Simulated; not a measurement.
Values are calculated unless marked as measured or tabulated.
Species: Lv+. Configuration: [Rn] 5f14 6d10 7p(up 2, down 2) 7s(up 0.5, down 0.5) (fractional occupations, a model configuration). Code: a radial shooting solver on a logarithmic mesh with Libxc functionals. Model: scalar-relativistic Kohn-Sham, PBEsol, spin-polarised, spherical densities, point nucleus.

Normalised radial functions P(r) = r R(r), r in bohr:

r,6d
0.0005084,0.0000
0.0006945,0.0000
0.0009488,0.0000
0.001307,0.0001
0.001785,0.0002
0.002458,0.0004
0.003358,0.0009
0.004588,0.0020
0.006319,0.0044
0.008632,0.0095
0.01189,0.0202
0.01624,0.0406
0.02219,0.0771
0.03055,0.1364
0.04174,0.2098
0.05748,0.2661
0.07853,0.2318
0.1073,0.0442
0.1477,-0.2441
0.2018,-0.3524
0.278,-0.0402
0.3797,0.4304
0.5188,0.4367
0.7144,-0.2037
0.976,-0.8489
1.344,-0.9655
1.836,-0.6429
2.509,-0.2786
3.455,-0.0732
4.72,-0.0110
6.5,-0.0007
8.879,0.0000

6d: eigenvalue -36.331 eV, 3 radial nodes at r = 0.113, 0.285, 0.657 bohr, <r> = 1.39 bohr, 90 % of the charge inside 2.04 bohr.

Time and hardware: the run behind this took 0.5 s of wall time on one thread of Intel Xeon Platinum 8488C. The host was shared, so the time is rough.
